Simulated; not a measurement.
Values are calculated unless marked as measured or tabulated.
Mean orbital radii <r> (bohr) of neutral rutherfordium, [Rn] 5f14 6d2 7s2, at several levels of relativity; Dirac values are averaged over j with weights 2j + 1. Spin-unpolarised spherical Kohn-Sham, PBE, point nucleus unless stated (finite: rms radius 5.9532 fm), a radial shooting solver on a logarithmic mesh with Libxc functionals. A level marked "c x" has the speed of light scaled by that factor and shares open shells by 2j + 1; other Dirac levels either fill j = l - 1/2 first or share by 2j + 1.

[
 {"shell": "4p", "non-rel.": "0.3092", "Dirac, 2j+1 shares": "0.2843", "Dirac, low j first": "0.2843", "Dirac, 2j+1 shares, finite nucleus": "0.2843", "change of magnitude, last against first (%)": "-8.06"},
 {"shell": "4d", "non-rel.": "0.3015", "Dirac, 2j+1 shares": "0.2971", "Dirac, low j first": "0.2971", "Dirac, 2j+1 shares, finite nucleus": "0.2971", "change of magnitude, last against first (%)": "-1.46"},
 {"shell": "4f", "non-rel.": "0.2813", "Dirac, 2j+1 shares": "0.2857", "Dirac, low j first": "0.2857", "Dirac, 2j+1 shares, finite nucleus": "0.2856", "change of magnitude, last against first (%)": "+1.54"},
 {"shell": "5s", "non-rel.": "0.6231", "Dirac, 2j+1 shares": "0.5249", "Dirac, low j first": "0.5249", "Dirac, 2j+1 shares, finite nucleus": "0.5261", "change of magnitude, last against first (%)": "-15.57"},
 {"shell": "5p", "non-rel.": "0.6425", "Dirac, 2j+1 shares": "0.5946", "Dirac, low j first": "0.5946", "Dirac, 2j+1 shares, finite nucleus": "0.5946", "change of magnitude, last against first (%)": "-7.46"},
 {"shell": "5d", "non-rel.": "0.6931", "Dirac, 2j+1 shares": "0.6898", "Dirac, low j first": "0.6897", "Dirac, 2j+1 shares, finite nucleus": "0.6897", "change of magnitude, last against first (%)": "-0.49"},
 {"shell": "6s", "non-rel.": "1.404", "Dirac, 2j+1 shares": "1.142", "Dirac, low j first": "1.142", "Dirac, 2j+1 shares, finite nucleus": "1.145", "change of magnitude, last against first (%)": "-18.46"},
 {"shell": "6p", "non-rel.": "1.573", "Dirac, 2j+1 shares": "1.448", "Dirac, low j first": "1.450", "Dirac, 2j+1 shares, finite nucleus": "1.448", "change of magnitude, last against first (%)": "-7.94"},
 {"shell": "5f", "non-rel.": "0.8822", "Dirac, 2j+1 shares": "0.9474", "Dirac, low j first": "0.9483", "Dirac, 2j+1 shares, finite nucleus": "0.9470", "change of magnitude, last against first (%)": "+7.34"},
 {"shell": "6d", "non-rel.": "2.485", "Dirac, 2j+1 shares": "2.864", "Dirac, low j first": "2.944", "Dirac, 2j+1 shares, finite nucleus": "2.859", "change of magnitude, last against first (%)": "+15.06"},
 {"shell": "7s", "non-rel.": "4.091", "Dirac, 2j+1 shares": "3.277", "Dirac, low j first": "3.306", "Dirac, 2j+1 shares, finite nucleus": "3.288", "change of magnitude, last against first (%)": "-19.63"},
 {"shell": "7p (empty)", "non-rel.": "5.465", "Dirac, 2j+1 shares": "5.411", "Dirac, low j first": "5.499", "Dirac, 2j+1 shares, finite nucleus": "5.402", "change of magnitude, last against first (%)": "-1.15"}
]

Time and hardware: 4 timed runs behind this took 0.28 to 0.45 s of wall time each, on one thread (processor not recorded).
